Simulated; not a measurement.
Start from `C[Se]B(C)F` and change one atom or group to get `CB(F)[SiH2]F`.

PBE0-D4/def2-TZVP geometries, multiplicity 1. Each molecule was computed in one conformer, which needn't be the lowest.

Scalar relativity is left out up to krypton. Spin–orbit coupling is left out; it splits and shifts lone-pair levels of the heavy atoms by tenths of an eV.

```csv
property,`C[Se]B(C)F`
size of the dipole moment (ωB97M-V/def2-TZVPP) / D,2.51
size of the dipole moment (PBE/def2-TZVPP) / D,2.44
HOMO energy (B3LYP/def2-TZVPP) / eV,-6.76
LUMO energy (B3LYP/def2-TZVPP) / eV,-0.43
HOMO energy (ωB97M-V/def2-TZVPP) / eV,-9.12
HOMO–LUMO gap (PBE0/def2-TZVPP) / eV,6.76
```

Task: Give the same properties after the change, and the shifts. (Estimate.)

Result: the program gave:
```csv
property,`CB(F)[SiH2]F`,shift
size of the dipole moment (ωB97M-V/def2-TZVPP) / D,0.99,-1.52
size of the dipole moment (PBE/def2-TZVPP) / D,1.04,-1.40
HOMO energy (B3LYP/def2-TZVPP) / eV,-7.84,-1.08
LUMO energy (B3LYP/def2-TZVPP) / eV,-1.59,-1.16
HOMO energy (ωB97M-V/def2-TZVPP) / eV,-10.20,-1.08
HOMO–LUMO gap (PBE0/def2-TZVPP) / eV,6.64,-0.12
```

With PBE0 the HOMO falls by 1.04 eV and the LUMO falls by 1.16 eV, so the gap narrows by about 0.12 eV. PBE moves the HOMO by -0.80 eV and ωB97M-V by -1.08 eV. Dipoles are sizes alone; their direction can turn.

B3LYP here is the variant with VWN-RPA as its local correlation; programs differ in this.

Positive LUMOs are unbound, so they and the gaps depend on the basis.

Wall-clock times of runs on species here (10 to 11 atoms): PBE0-D4/def2-TZVPP single point (2 runs), 1.8 to 6 s each; wB97M-V/def2-TZVPP single point (2 runs), 6 to 22 s each; B97M-V/def2-TZVPP single point, 18 s; PBE0-D4/def2-TZVP relaxation (2 runs), 46 to 74 s each; PBE0-D4/def2-TZVP vibrational analysis, 5.4 min. They ran on 4 threads of Intel Xeon Platinum 8488C (where recorded). Some hosts were shared, and the program was a development build.
